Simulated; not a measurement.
Sn(vinyl)(NHEt)3 (C₈H₂₁N₃Sn). Total charge 0; triplet. Geometry PBE-D4/def2-SVP, that of the neutral singlet.

```
atom    x (Å)    y (Å)    z (Å)
 Sn1  -0.0549   0.0360  -0.0535
  C2  -1.8086   0.4851  -1.2259
  C3  -2.9028   0.9882  -0.6229
  H4  -1.8133   0.2956  -2.3145
  H5  -2.9240   1.1808   0.4648
  H6  -3.8244   1.2271  -1.1858
  N7  -0.3968   1.0122   1.7358
  C8   0.3806   0.6406   2.9133
  C9   1.8339   1.1291   2.9330
 H10  -0.4530   2.0325   1.6239
 H11  -0.1428   1.0152   3.8248
 H12   0.3716  -0.4684   2.9862
 H13   2.4149   0.6780   2.0995
 H14   2.3456   0.8576   3.8807
 H15   1.8892   2.2337   2.8258
 N16   1.7371   0.4136  -1.0373
 C17   1.7111   0.8362  -2.4341
 C18   1.2373   2.2712  -2.6990
 H19   2.3374   1.0344  -0.4783
 H20   2.7321   0.7074  -2.8677
 H21   1.0689   0.1262  -3.0041
 H22   0.1929   2.4169  -2.3481
 H23   1.2739   2.5245  -3.7800
 H24   1.8765   3.0036  -2.1606
 N25   0.1853  -1.9097   0.5843
 C26  -0.9625  -2.7934   0.7499
 C27  -1.5930  -3.3220  -0.5444
 H28   0.9460  -2.3596   0.0594
 H29  -0.6602  -3.6604   1.3853
 H30  -1.7348  -2.2554   1.3440
 H31  -1.9851  -2.4875  -1.1640
 H32  -2.4343  -4.0173  -0.3376
 H33  -0.8437  -3.8721  -1.1531
```

In the def2 sets Sn takes a core potential; there is no spin–orbit coupling. Single mean-field runs in def2-TZVP are fitted with def2-universal-jkfit. At PBE-D4/def2-TZVP the gap within one spin of the charge 0 triplet nearly closes, so an electron or hole may be smeared out by delocalisation error. At PBE0-D4/def2-TZVP a singlet of charge 0 lies 4.04 eV below the triplet at the same geometry.

**Question.** Estimate the α-spin orbital energies around the gap (eV) with PBE-D4/def2-TZVP, r2SCAN-D4/def2-TZVP, PBE0-D4/def2-TZVP.

**Answer.** 
```csv
orbital,PBE-D4/def2-TZVP,r2SCAN-D4/def2-TZVP,PBE0-D4/def2-TZVP
HOMO−5,-6.84,-7.65,-8.63
HOMO−4,-6.69,-7.23,-8.32
HOMO−3,-6.04,-5.93,-6.93
HOMO−2,-5.55,-5.56,-6.41
HOMO−1,-5.48,-5.17,-6.20
HOMO,-1.41,-2.60,-3.75
LUMO,-1.13,-0.76,-0.05
LUMO+1,-0.01,0.42,0.79
LUMO+2,0.20,0.70,1.07
LUMO+3,0.33,0.88,1.16
LUMO+4,0.46,1.16,1.38
LUMO+5,1.00,1.77,1.94
β HOMO,-5.11,-5.11,-6.15
β LUMO,-5.10,-4.92,-4.34
```

Wall time of the runs with 33 atoms in the input: r2SCAN-D4/def2-TZVP single point, 8 s; PBE0-D4/def2-TZVP single point, 8.5 s; PBE-D4/def2-TZVP single point, 12 s. They ran on one NVIDIA H100 GPU, with 2 threads of AMD EPYC 7R13. Launch command: `dft run in.yaml --threads 2 --pin off --events-out ev --progress --plain --max-ram 32768MiB --backend cuda --devices 0, --max-vram 18GiB`. Each time covers all that its run computed. The hosts and some GPUs were shared, so the times are rough. The program was a development build.
